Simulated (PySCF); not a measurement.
C₂H₄N (SMILES C1C[N-]1), charge -1, singlet, at a GFN2-xTB geometry (in this run its highest filled SCF level lies above zero, so its values depend strongly on the basis, on diffuse functions most of all); DF-PBE/cc-pVDZ in PySCF.

Here is a job for PySCF.
```python
from pyscf import gto, scf, dft

mol = gto.M(
    atom='''
C     0.000537   -0.297633    0.737391
N     0.022080    0.898120   -0.002104
C    -0.015247   -0.300697   -0.735989
H    -0.916634   -0.649093    1.279411
H    -0.943803   -0.654368   -1.256770
H     0.910653   -0.694062    1.259929
H     0.883484   -0.699336   -1.276251
''',
    basis='cc-pvdz',
    charge=-1,
    spin=0,
    verbose=4,
    max_memory=1800,
)

mf = dft.RKS(mol)
mf.xc = 'pbe'
mf = mf.density_fit(auxbasis='def2-universal-jkfit')
mf.kernel()
```

It wrote (shortened):

```
PySCF version 2.14.0

[INPUT] verbose = 4
[INPUT] num. atoms = 7
[INPUT] num. electrons = 24
[INPUT] charge = -1
[INPUT] spin (= nelec alpha-beta = 2S) = 0
[INPUT] symmetry False subgroup None
[INPUT] Mole.unit = angstrom
[INPUT] Symbol           X                Y                Z      unit          X                Y                Z       unit  Magmom
[INPUT]  1 C      0.000537000000  -0.297633000000   0.737391000000 AA    0.001014782929  -0.562444855633   1.393467036719 Bohr   0.0
[INPUT]  2 N      0.022080000000   0.898120000000  -0.002104000000 AA    0.041725152830   1.697200826994  -0.003975983766 Bohr   0.0
[INPUT]  3 C     -0.015247000000  -0.300697000000  -0.735989000000 AA   -0.028812654221  -0.568234976478  -1.390817640693 Bohr   0.0
[INPUT]  4 H     -0.916634000000  -0.649093000000   1.279411000000 AA   -1.732187216465  -1.226607999372   2.417736390756 Bohr   0.0
[INPUT]  5 H     -0.943803000000  -0.654368000000  -1.256770000000 AA   -1.783529185543  -1.236576304679  -2.374951101570 Bohr   0.0
[INPUT]  6 H      0.910653000000  -0.694062000000   1.259929000000 AA    1.720884764514  -1.311587093468   2.380920746397 Bohr   0.0
[INPUT]  7 H      0.883484000000  -0.699336000000  -1.276251000000 AA    1.669542795435  -1.321553509049  -2.411764856202 Bohr   0.0

nuclear repulsion = 69.5613593719206
number of shells = 27
number of NR pGTOs = 106
number of NR cGTOs = 62
basis = cc-pvdz
ecp = {}

******** <class 'pyscf.df.df_jk.DFRKS'> ********
method = DFRKS
initial guess = minao
damping factor = 0
level_shift factor = 0
DIIS = <class 'pyscf.scf.diis.CDIIS'>
diis_start_cycle = 1
diis_space = 8
diis_damp = 0
SCF conv_tol = 1e-09
SCF conv_tol_grad = None
SCF max_cycles = 50
direct_scf = False
XC library pyscf.dft.libxc version 7.1.2
    S. Lehtola, C. Steigemann, M. J. T. Oliveira, and M. A. L. Marques,  SoftwareX 7, 1–5 (2018)
XC functionals = pbe
    J. P. Perdew, K. Burke, and M. Ernzerhof,  Phys. Rev. Lett. 77, 3865 (1996)
    J. P. Perdew, K. Burke, and M. Ernzerhof,  Phys. Rev. Lett. 78, 1396 (1997)
    J. P. Perdew, K. Burke, and M. Ernzerhof,  Phys. Rev. Lett. 77, 3865 (1996)
    J. P. Perdew, K. Burke, and M. Ernzerhof,  Phys. Rev. Lett. 78, 1396 (1997)
radial grids:
    Treutler-Ahlrichs [JCP 102, 346 (1995); DOI:10.1063/1.469408] (M4) radial grids

becke partition: Becke, JCP 88, 2547 (1988); DOI:10.1063/1.454033
pruning grids: <function nwchem_prune>
grids dens level: 3
symmetrized grids: False
atomic radii adjust function: <function treutler_atomic_radii_adjust>
small_rho_cutoff = 0
Set gradient conv threshold to 3.16228e-05
Initial guess from minao.
tot grids = 81376
init E= -133.357480086074
  HOMO = -0.231274176219108  LUMO = 0.0185168403556717  gap/eV = 6.79716
cycle= 1 E= -132.95261220281  delta_E= 0.405  |g|= 0.695  |ddm|= 2.54
  HOMO = 0.27359011651953  LUMO = 0.285029282425764  gap/eV = 0.31128
cycle= 2 E= -131.770517145542  delta_E= 1.18  |g|= 2.06  |ddm|=  9.4
  HOMO = 0.125145764946899  LUMO = 0.262524694487205  gap/eV = 3.73827
cycle= 3 E= -133.078861278905  delta_E= -1.31  |g|= 0.291  |ddm|= 8.59
  HOMO = 0.123576365566305  LUMO = 0.240948725472234  gap/eV = 3.19386
cycle= 4 E= -133.09203844218  delta_E= -0.0132  |g|= 0.193  |ddm|= 0.445
  HOMO = 0.125107434876442  LUMO = 0.246532170424022  gap/eV = 3.30414
cycle= 5 E= -133.100456020694  delta_E= -0.00842  |g|= 0.0152  |ddm|= 0.149
  HOMO = 0.1238927510406  LUMO = 0.247055657584311  gap/eV = 3.35143
cycle= 6 E= -133.100525289574  delta_E= -6.93e-05  |g|= 0.00294  |ddm|= 0.0304
  HOMO = 0.123376514820073  LUMO = 0.246866411924727  gap/eV = 3.36033
cycle= 7 E= -133.100527862701  delta_E= -2.57e-06  |g|= 0.000247  |ddm|= 0.00809
  HOMO = 0.123355840050213  LUMO = 0.246841598216785  gap/eV = 3.36022
cycle= 8 E= -133.100527878104  delta_E= -1.54e-08  |g|= 7.24e-05  |ddm|= 0.000509
  HOMO = 0.123351548098531  LUMO = 0.246842220486818  gap/eV = 3.36035
cycle= 9 E= -133.10052787951  delta_E= -1.41e-09  |g|= 1.05e-05  |ddm|= 0.000122
  HOMO = 0.123350229788415  LUMO = 0.246842137269516  gap/eV = 3.36039
cycle= 10 E= -133.100527879542  delta_E= -3.27e-11  |g|= 1.38e-06  |ddm|= 2.8e-05
  HOMO = 0.123350311568039  LUMO = 0.246842101091955  gap/eV = 3.36038
Extra cycle  E= -133.100527879543  delta_E= -3.98e-13  |g|= 1.16e-06  |ddm|= 4.19e-06
converged SCF energy = -133.100527879543
```
